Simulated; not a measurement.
All-electron atom: Sn4+ in [Kr] 4d10 (the NIST ground configuration). Calculated with a radial shooting solver on a logarithmic mesh with Libxc functionals: scalar-relativistic Kohn-Sham, PBE, spin-unpolarised, spherical densities, finite nucleus; Fermi nuclear charge, rms radius 4.6519 fm.

Unscreened Slater integrals over Kohn-Sham orbitals (eV). Empty in this configuration: 5s.

integral     value
F0(4d,4d)   23.004
F2(4d,4d)   11.602
F4(4d,4d)   7.6542
F0(4d,4p)   25.033
F2(4d,4p)   12.606
G1(4d,4p)   15.998
G3(4d,4p)   9.8544
F0(4d,4s)   25.781
G2(4d,4s)   12.030
F0(4d,3d)   30.862
F2(4d,3d)   6.4681
F4(4d,3d)   2.9058
G0(4d,3d)   2.0303
G2(4d,3d)   2.3856
G4(4d,3d)   1.8246
F0(4d,5s)   14.480
G2(4d,5s)   2.1376
F0(4p,4p)   27.701
F2(4p,4p)   14.542
F0(4p,4s)   28.724
G1(4p,4s)   19.532
F0(4p,3d)   35.838
F2(4p,3d)   8.6527
G1(4p,3d)   2.7313
G3(4p,3d)   2.6788
F0(4p,5s)   14.882
G1(4p,5s)   1.1183
F0(4s,4s)   29.886
F0(4s,3d)   38.096
G2(4s,3d)   3.0982
F0(4s,5s)   15.018
G0(4s,5s)  0.75814
F0(3d,3d)   78.585
F2(3d,3d)   39.300
F4(3d,3d)   25.106
F0(3d,5s)   16.130
G2(3d,5s)  0.41928
F0(5s,5s)   12.020

The run behind this took 0.12 s (wall time) on one thread (processor not recorded).
